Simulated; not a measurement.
Reactions of `[CH3][Al]([F])[C]#N`.

Calculated with an electronic-structure code (gas phase, PBE0-D4/def2-TZVP geometries, no zero-point term in ΔE). CBS: MP2 limit from def2 TZ/QZ plus the TZ coupled-cluster correction, frozen cores. This one scheme is used for every species. Double bonds are as drawn, so ΔE can hold a change between cis and trans. DFT in def2-TZVPP. B3LYP here is the variant with VWN-RPA as its local correlation; programs differ in this. For Ge outer-core shells are correlated without core-valence functions, which leaves a few kJ/mol of doubt a bond. Scalar relativity is left out up to krypton. One conformer a species, not always the lowest.

| reaction | CCSD(T)/CBS(def2) (kJ/mol) |
| --- | --- |
| `[CH3][Al]([F])[C]#N` + GeH₄ → `[CH3][Al]([F])[GeH3]` + `C#N` | 42 |
| `[CH3][Al]([F])[C]#N` + CH₃OH → `C[O][Al]([CH3])[F]` + `C#N` | -68 |
| `[CH3][Al]([F])[C]#N` + `N[SiH3]` → `[CH3][Al]([F])[NH][SiH3]` + `C#N` | ? |
| `[CH3][Al]([F])[C]#N` + `C/N=C(/O)F` → `[CH3][Al]([F])[F]` + `C/N=C(/O)C#N` | -144 |

Q: Fill in the missing values. (Estimate.)

A: the program gave: `[CH3][Al]([F])[C]#N` + `N[SiH3]` → `[CH3][Al]([F])[NH][SiH3]` + `C#N`: -38.3 kJ/mol.

Largest T1 diagnostic: 0.014, for `C#N`.

Wall-clock times of runs on species here (3 to 12 atoms): PBE0-D4/def2-TZVPP single point (11 runs), 0.3 to 7 s each; CCSD(T)/def2-TZVPP single point (11 runs), 0.6 s to 3.2 min each. They ran on 2 to 4 threads of Arm Neoverse V1 or Arm Neoverse V2 (where recorded). Some hosts were shared with other jobs. The program was a development build.
